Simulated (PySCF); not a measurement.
## Two-component Hartree-Fock for U⁸⁰⁺ (uranium, charge +80)

Start: [Ne] 3s2. Calculated with PySCF 2.14 in an even-tempered Gaussian basis (17 s from 12 bohr⁻², ratio 2.6; 14 p from 15 bohr⁻², ratio 2.6; 6 d from 15 bohr⁻², ratio 2.8; 4 f from 210 bohr⁻², ratio 2.8): generalised Hartree-Fock with the X2C-1e Hamiltonian and a Gaussian nucleus; spin-orbit coupling (SO) screened by Boettger's factors.

```csv
spinor shell,electrons,"ε, screened SO (eV)",weight of nominal j (screened SO),"rms radius, screened SO (bohr)"
1s1/2,2,-124291.9,1.000,0.0153
2s1/2,2,-29485.0,1.000,0.0610
2p1/2,2,-28770.4,1.000,0.0510
3s1/2,2,-11998.4,1.000,0.147
```

(1) Where does 2p3/2 lie, and what is the 2p spin-orbit splitting (screened SO)?

```tsv
quantity	screened SO
E (hartree)	-19042.74441
M_J	0
⟨J²⟩	0.000
⟨L²⟩	0.096
⟨S²⟩	0.096
```

Breit and QED terms are absent; they matter most for the inner s and p1/2 levels.

Densities and radii are taken from the X2C orbitals without a picture-change correction, which distorts them close to the nucleus.

Results:

(1) At -24839.1 eV, 3931.3 eV above 2p1/2.
